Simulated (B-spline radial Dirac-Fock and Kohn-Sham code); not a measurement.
Level of theory: Dirac-Fock energy differences between relaxed states, corrected for Breit and QED terms; a radial atomic solver. Correlation and solid-state effects are left out.

Question: An atom or ion in its tabulated ground configuration has these computed binding energies (the last is its least bound level). Which is it?

```
level  binding energy (eV)
   1s             130442.3
   2s              29121.9
2p3/2              23813.8
   3s              10955.6
3p1/2              10606.1
3p3/2               9464.9
   3d               8862.9
```

Answer: Am⁷¹⁺: Z = 95 with 24 electrons, [Ar] 3d6. The hydrogen-like estimate √(E/Ry) = 97.9 for the K level lies 2.9 above Z (screening lowers it, relativity raises it); the outermost level, at 8862.9 eV, points to the charge.

Question: An atom or ion in its tabulated ground configuration has these computed binding energies (the last is its least bound level). Which is it?

| level | binding energy (eV) |
| --- | --- |
| 2s | 37436.6 |
| 2p3/2 | 28529.0 |
| 3s | 13144.3 |
| 3p1/2 | 12690.1 |
| 3p3/2 | 10723.2 |
| 4p1/2 | 6081.6 |
| 4p3/2 | 5406.0 |

Answer: Sg⁷⁰⁺: Z = 106 with 36 electrons, [Ar] 3d10 4s2 4p6.

Question: Identify the element and charge state from the binding energies below (tabulated ground configuration; the least bound level is included).

| level | binding energy (eV) |
| --- | --- |
| K | 31956.8 |
| L2 | 4756.9 |
| L3 | 4485.9 |
| M1 | 1150.6 |
| M2 | 1014.0 |
| N1 | 310.2 |
| N4,5 | 169.0 |

Answer: Te⁸⁺: Z = 52 with 44 electrons, [Kr] 4d8. The hydrogen-like estimate √(E/Ry) = 48.5 for the K level lies 3.5 below Z (screening lowers it, relativity raises it); the outermost level, at 169.0 eV, points to the charge.

Question: An atom or ion in its tabulated ground configuration has these computed binding energies (the last is its least bound level). Which is it?

| level | binding energy (eV) |
| --- | --- |
| K | 2927.6 |
| L1 | 370.9 |
| L2 | 300.1 |
| L3 | 298.4 |
| M1 | 94.96 |

Answer: Cl⁵⁺: Z = 17 with 12 electrons, [Ne] 3s2. The hydrogen-like estimate √(E/Ry) = 14.7 for the K level lies 2.3 below Z; the outermost level, at 94.96 eV, points to the charge.
